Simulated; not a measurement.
`F[C@H]1[C@H](F)C1(F)F` + H₂ → `F[C@H]1[C@H](F)[C@H]1F` + H–F at 298.15 K and 1 bar (hydrogenolysis of a C–F bond).

Gas-phase electronic energies from the program, PBE0-D4/def2-TZVP geometries. CBS: MP2 limit from def2 TZ/QZ plus the TZ coupled-cluster correction, frozen cores. This one scheme is used for every species.

| species | CCSD(T)/CBS energy (Eh) | H − E (kJ/mol) | S (J/(mol·K)) |
| --- | --- | --- | --- |
| `F[C@H]1[C@H](F)C1(F)F` | -514.44138 | 150.9 | 324.5 |
| H₂ | -1.17544 | 35.1 | 130.4 |
| `F[C@H]1[C@H](F)[C@H]1F` | -415.25846 | 170.0 | 313.5 |
| H–F | -100.39570 | 33.5 | 173.6 |

H − E and S are ideal-gas, rigid-rotor, harmonic terms from PBE0-D4/def2-TZVP, for one conformer and one mirror image of each species. For small species the MP2-based limit differs from directly extrapolated CCSD(T) by up to some mEh (0.8 for H₂); such offsets cancel only in part. 1 Eh = 2625.50 kJ/mol, R = 8.31446 J/(mol·K).

By hand: ΔE, ΔH, ΔS and ΔG.

ΔE = (-415.25846) + (-100.39570) − (-514.44138) − (-1.17544) = -0.03734 Eh = -98.0 kJ/mol. Δ(H − E) = 170.0 + 33.5 − 150.9 − 35.1 = 17.5, so ΔH = -80.5 kJ/mol. ΔS = 313.5 + 173.6 − 324.5 − 130.4 = 32.2 J/(mol·K). ΔG = -80.5 − 298.15 × (32.2)/1000 = -90.1 kJ/mol.

By hand: the equilibrium constant, and the temperature at which ΔG would vanish if ΔH and ΔS stayed fixed.

log₁₀ K = −ΔG/(RT ln 10) = 15.8. ΔH and −TΔS have one sign here, so there is no such temperature.

ΔH outweighs TΔS. A doubt of 5 kJ/mol in ΔE shifts log₁₀ K by 0.9 here. Other conformers and mirror images would add mixing entropy, several J/(mol·K) or more a flexible species. These are equilibria of isolated gas molecules and say nothing of rates. Largest T1 diagnostic: 0.012 (customary marks: 0.02 for closed shells, 0.045 for open ones).

Wall times of runs on species here (2 to 9 atoms): PBE0-D4/def2-TZVP relaxation (4 runs), 0.15 to 22 s each; PBE0-D4/def2-TZVP vibrational analysis (4 runs), 0.15 s to 2.4 min each. They ran on 2 to 4 threads of Arm Neoverse V1 (where recorded). Some hosts were shared with other jobs. The program was a development build.
